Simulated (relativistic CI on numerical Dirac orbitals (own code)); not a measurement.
Calculated at this level of theory: Dirac-Coulomb-Breit CI, separate exchange-only KLI orbitals for each configuration, QED by a radiative potential, unscaled Slater integrals (own radial code, finite nucleus).

The strongest absorption lines from the ground level of an ion, among the configurations computed and to levels below about 557 eV (vacuum wavelength in Å, gf): 22.589 (0.028), 22.691 (0.032), 22.986 (10), 23.124 (0.026), 23.991 (6.6), 24.318 (0.028), 24.827 (0.036), 24.982 (0.94).

(1) Which ion is it?
A. Ts LXII
B. Cn LVII
C. Cn LIX
D. Bh LII

Results:

(1) B. Cn LVII has 56 electrons and the ground level 4s2.4p6.4d10.4f10 5I_8; the strongest line goes to 4s2.4p6.4d9.4f11 5H°_7. The pattern of lines fixes the number of electrons, and along that sequence the line energies rise steadily with the charge (about as its square where n changes within one kind of shell, about linearly where n is kept but much faster in heavy ions where fine structure, which grows about as Z⁴, sets the gap, and irregularly where shells cross), which fixes Z. Configurations outside the model, such as inner-shell arrays, can give stronger lines. At this charge energies of transitions that change n are usually good to better than 1 %, and those within a shell (Δn = 0) to a few per cent.

LS names give the leading component of a level, which can be under half, so a name can repeat, a term be missing and a line seem to break the LS rules.

Cost: the run behind this took 2.3 s on one thread (processor not recorded).
